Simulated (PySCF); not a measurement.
**How methods differ on the ionisation energy of Lr⁹³⁺**

Lr⁹³⁺ [Ne] → Lr⁹⁴⁺ [He] 2s2 2p5 [2p1/2^2 2p3/2^3, M_J = 3/2], as a difference of total energies. Computed with PySCF 2.14 in an uncontracted even-tempered set (16 s from 100 bohr⁻², ratio 2.4; 14 p from 130 bohr⁻², ratio 2.4; 5 d from 440 bohr⁻², ratio 2.6; 4 f from 660 bohr⁻², ratio 2.6), with the two-component X2C-1e Hamiltonian. Correlated levels: nothing frozen; the 26 highest virtual spinors dropped. "Screened" scales the spin-orbit matrix elements by Boettger's factors to mimic the two-electron term; Breit and QED terms are absent.

```tsv
method	ionisation energy (eV)
GHF (spin-free)	34112.3
GMP2 (spin-free)	34114.3
GHF (screened spin-orbit)	32425.5
GMP2 (screened spin-orbit)	32427.3
```

For this ion Breit and QED terms and the two-electron picture change, all absent here, outweigh the correlation shift from GHF to GMP2.

The spin-free rows lack the spin-orbit shift.

For comparison: 32400 ± 400 eV (theoretical estimate listed by NIST; NIST Atomic Spectra Database, ionization energies).
